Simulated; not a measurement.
A set of 12 reactions (bond dissociation), with CCSD(T)/CBS values in kJ/mol:

| reaction | ΔE |
| --- | --- |
| `O[Si](O)(F)O[SiH3]` → H• + `O[Si](O)(F)O[SiH2]`• | 414.8 |
| `CC(=O)O[SiH2]F` → F• + `CC(=O)O[SiH2]`• | 677.1 |
| `[F][Ge]([F])([SH])[Cl]` → `[F][Ge]([F])[Cl]`• + `[SH]`• | 354.3 |
| `[SiH3][O][GaH][Br]` → Br• + `[SiH3][O][GaH]`• | 418.8 |
| `COB(F)Cl` → `F[B]Cl`• + `C[O]`• | 603.5 |
| `O=C=N[SiH3]` → `[N]=C=O`• + `[SiH3]`• | 505.8 |
| `O[B](O[SiH3])[AlH][F]` → `[F][AlH]`• + `O[B]O[SiH3]`• | 327.9 |
| `[SiH3]N[SiH](Cl)Cl` → `[NH][SiH](Cl)Cl`• + `[SiH3]`• | 488.1 |
| `[OH][InH][OH]` → `[OH][InH]`• + `[OH]`• | 398.4 |
| `CN([SiH3])[SiH2]F` → `C[N][SiH2]F`• + `[SiH3]`• | 462.7 |
| `Cl[SiH2]N[Si](Cl)(Cl)Cl` → `[NH][SiH2]Cl`• + `Cl[Si](Cl)Cl`• | 513.2 |
| `CO[SiH](F)S` → `C[O]`• + `F[SiH]S`• | 523.2 |

Gas-phase electronic energies from the program, PBE0-D4/def2-TZVP geometries. CCSD(T)/CBS adds triple-zeta CCSD(T) − MP2 to the extrapolated MP2 energy (def2 sets, frozen cores). This one scheme is used for every species, atoms too. DFT in def2-TZVPP. B3LYP here is the variant with VWN-RPA as its local correlation; programs differ in this. No spin–orbit coupling; open shells (•) take unrestricted orbitals. Spin–orbit coupling would lower the free atoms: a little for F; clearly for Br. Elements past krypton have def2 core potentials. Bonds to Br, Ga, Ge, In are less sure, by a few kJ/mol each and by 10 to 20 or more in all where they break to atoms, as the def2 sets lack core-valence functions. Scalar relativity is left out up to krypton. One conformer a species, not always the lowest.

(1) Give the mean, mean absolute and largest difference (level minus CCSD(T)/CBS, kJ/mol) for: PBE-D4, B3LYP-D4, ωB97X-V, B2PLYP, PBE, B3LYP, MP2/def2-TZVPP, SCS-MP2/def2-TZVPP, CCSD(T)/def2-TZVPP, HF/def2-QZVPP, MP2/def2-QZVPP, SCS-MP2/def2-QZVPP, HF/CBS(def2), MP2/CBS(def2). (Best estimate.)

The largest T1 diagnostic in the set is 0.026, for `[N]=C=O`• (customary mark 0.045).

CCSD(T)/CBS is a level of theory with its own doubt, and the functionals carry their triple-zeta basis error, so these figures describe this set and don't rank the functionals.

Answers

(1) Computed: 
```tsv
level	mean	mean absolute	largest
PBE-D4	-30.6	30.6	-51.2
B3LYP-D4	-30.5	30.5	-41.6
ωB97X-V	-10.0	10.7	-19.1
B2PLYP	-23.6	23.6	-32.5
PBE	-38.0	38.0	-59.6
B3LYP	-42.4	42.4	-62.8
MP2/def2-TZVPP	10.9	16.1	37.8
SCS-MP2/def2-TZVPP	2.8	8.7	29.1
CCSD(T)/def2-TZVPP	-14.7	14.7	-21.3
HF/def2-QZVPP	-128.3	128.3	-166.4
MP2/def2-QZVPP	19.4	23.0	49.1
SCS-MP2/def2-QZVPP	12.0	12.8	40.9
HF/CBS(def2)	-128.3	128.3	-165.9
MP2/CBS(def2)	25.6	28.1	56.6
```

Wall times of runs on species here (2 to 13 atoms): PBE-D4/def2-TZVPP single point (30 runs), 0.55 to 12 s each on 2 to 4 threads, plus one NVIDIA H100 GPU for one of the runs; wB97X-V/def2-TZVPP single point (30 runs), 0.86 to 23 s each on 2 to 4 threads, plus one NVIDIA H100 GPU for one of the runs; MP2/def2-QZVPP single point (21 runs), 3.7 to 43 s each on 2 to 4 threads, plus one NVIDIA H100 GPU for 2 of the runs; PBE0-D4/def2-TZVP vibrational analysis (27 runs), 2.7 s to 4.9 min each on 2 to 4 threads. They ran on various AMD EPYC, Arm Neoverse and Intel Xeon processors (where recorded). Some hosts and some GPUs were shared with other jobs. The program was a development build.
